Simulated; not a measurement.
All-electron atom: I+ in [Kr] 4d10 5s2 5p4. Method: Dirac Kohn-Sham, PBE, spin-unpolarised, spherical densities, point nucleus; open shells fill j = l - 1/2 first; computed with a radial shooting solver on a logarithmic mesh with Libxc functionals.

Normalised radial functions P(r) = r R(r) (large component), r in bohr:

| r | 4d5/2 |
|---|---|
| 0.00239 | 0.0000 |
| 0.003265 | 0.0001 |
| 0.004425 | 0.0002 |
| 0.006045 | 0.0004 |
| 0.008258 | 0.0010 |
| 0.01128 | 0.0024 |
| 0.01529 | 0.0056 |
| 0.02089 | 0.0128 |
| 0.02854 | 0.0286 |
| 0.03867 | 0.0597 |
| 0.05284 | 0.1198 |
| 0.07218 | 0.2224 |
| 0.09783 | 0.3667 |
| 0.1336 | 0.5305 |
| 0.1826 | 0.6205 |
| 0.2494 | 0.4988 |
| 0.338 | 0.0904 |
| 0.4618 | -0.5259 |
| 0.6309 | -1.0292 |
| 0.8551 | -1.1240 |
| 1.168 | -0.8335 |
| 1.596 | -0.4318 |
| 2.163 | -0.1573 |
| 2.955 | -0.0348 |
| 4.037 | -0.0041 |
| 5.515 | -0.0002 |
| 7.474 | 0.0000 |
| 10.21 | 0.0000 |
| 13.95 | 0.0000 |

4d5/2: eigenvalue -58.868 eV, 1 radial node at r = 0.355 bohr, <r> = 0.925 bohr, 90 % of the charge inside 1.41 bohr.

Timing: the run behind this took 0.12 s on one thread (processor not recorded).
